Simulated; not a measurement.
Consider the redistribution: `[F][Ga]([Br])[SnH3]` + `C=CCO[SiH3]` → `[SiH3]O[CH2][SnH3]` + `C=[CH][Ga]([F])[Br]`.

Program: an electronic-structure code. Geometries: PBE0-D4/def2-TZVP. ΔE: electronic, gas phase. CCSD(T)/CBS adds triple-zeta CCSD(T) − MP2 to the extrapolated MP2 energy (def2 sets, frozen cores). DFT in def2-TZVPP. def2 core potentials past Kr. For Br, Ga, Sn outer-core shells are correlated without core-valence functions, which leaves a few kJ/mol of doubt a bond. Scalar relativity is left out up to krypton. One conformer a species, not always the lowest.

```
      level  ΔE (kcal/mol)
LDA (SPW92)           21.0
     B97M-V           18.9
      BHLYP           20.6
  CAM-B3LYP           19.6
```

Problem. What does CCSD(T)/CBS give? (An estimate is asked.)

Solution. The program gave: +17.1 kcal/mol. The listed levels differ from it by 3.9, 1.8, 3.5, 2.5 kcal/mol.

Largest T1 diagnostic among the species: 0.013.

At CCSD(T), def2-SVP lies +3.1 kcal/mol from the extrapolated value and def2-TZVPP −0.6 kcal/mol. Leaving LDA and LC-ωPBE aside and taking each functional with its dispersion term where it has one, the values, not all of them listed here, spread over 1.7 kcal/mol, from ωB97X-V to HSE06-D4. LDA lies +1.0 kcal/mol from PBE without D4.

CCSD(T)/CBS has its own doubt, a few kJ/mol and more with outer-core shells, so smaller differences from it don't rank the levels.

Wall times of runs on species here (7 to 13 atoms): LC-wPBE/def2-TZVPP single point (3 runs), 2.1 to 3.4 s each; wB97X-V/def2-TZVPP single point (4 runs), 6 to 11 s each; CCSD(T)/def2-SVP single point (4 runs), 4.7 to 16 s each; CCSD(T)/def2-TZVPP single point (4 runs), 2.3 to 5 min each. They ran on 4 threads of various Arm Neoverse and Intel Xeon processors (where recorded). Some hosts were shared, and the program was a development build.
